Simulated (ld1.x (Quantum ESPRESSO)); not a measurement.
Pseudopotential generation for Pt (Z = 78): RRKJ, PBE, scalar-relativistic.

```json
{"Element": "Pt (Z = 78)", "Generator": "ld1.x (Quantum ESPRESSO) 7.5", "Type": "norm-conserving RRKJ (Kleinman–Bylander form)", "Functional": "PBE", "Relativity": "scalar-relativistic", "Frozen core": "[Kr] 4d10 4f14 5s2", "Valence charge": "16", "Reference configuration": "5p6 5d9 6s1 6p0", "Partial waves": "6s (bound): rc 2.20 bohr; 5p (bound): rc 1.80 bohr; 5d (bound): rc 2.00 bohr", "Local potential": "all-electron potential smoothed inside 1.60 bohr (lloc = -2)", "Core correction": "Bessel-smoothed model core, default radius (core density twice the valence density)"}
```

All-electron outer shells of the reference configuration (PBE, scalar-relativistic, ld1.x):

```tsv
shell	level (eV)	outermost node (bohr)	outermost maximum (bohr)
5s	-101.82	0.49	0.87
4f	-70.08	–	0.38
5p	-56.02	0.53	0.98
5d	-6.14	0.57	1.26
6s	-5.66	1.14	2.38
6p	-0.84	1.36	3.69
```

Q: Does the generator finish with these settings?

A: No. ld1.x (Quantum ESPRESSO) 7.5 stopped with "compute_phi: phi has nodes before r_c": the RRKJ expansion in Bessel functions gave a pseudo-wave with a node inside its radius. Before that it printed "This function has    1 nodes for 0 < r <    2.211".

The run behind this lasted 0.16 s of wall time on one thread (processor not recorded).
